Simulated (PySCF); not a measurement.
CF3O3S (SMILES O=S(=O)([O-])C(F)(F)F), charge -1, singlet, geometry from GFN2-xTB.

Here is a job for PySCF.
```python
from pyscf import gto, scf, cc

mol = gto.M(
    atom='''
O     1.437599   -0.318940    1.171135
S     0.923575   -0.035914   -0.150496
O     1.201674    1.288408   -0.660270
O     1.035101   -1.112348   -1.109604
C    -0.928928    0.036122    0.151369
F    -1.262751    0.991986    1.033294
F    -1.409248   -1.119420    0.638116
F    -1.616738    0.294203   -0.972561
''',
    basis='sto-3g',
    charge=-1,
    spin=0,
    verbose=4,
)

mf = scf.RHF(mol)
mf.kernel()

mycc = cc.CCSD(mf, frozen=12)
mycc.kernel()
et = mycc.ccsd_t()
print('E(CCSD(T)) = %.10f' % (mycc.e_tot + et))
```

### Question
Predict the coupled-cluster correlation energy (without the perturbative part) from CCSD(T)/STO-3G run with PySCF.

### Answer
-0.2648 Eh

### Question
What is the computed total energy (CCSD(T)/STO-3G)?

### Answer
-945.9339 Eh

### Question
Estimate the nuclear repulsion energy that CCSD(T)/STO-3G returns for this input.

### Answer
553.2121 Eh

### Question
What SCF-reference HOMO-LUMO gap does CCSD(T)/STO-3G give?

### Answer
16.66 eV
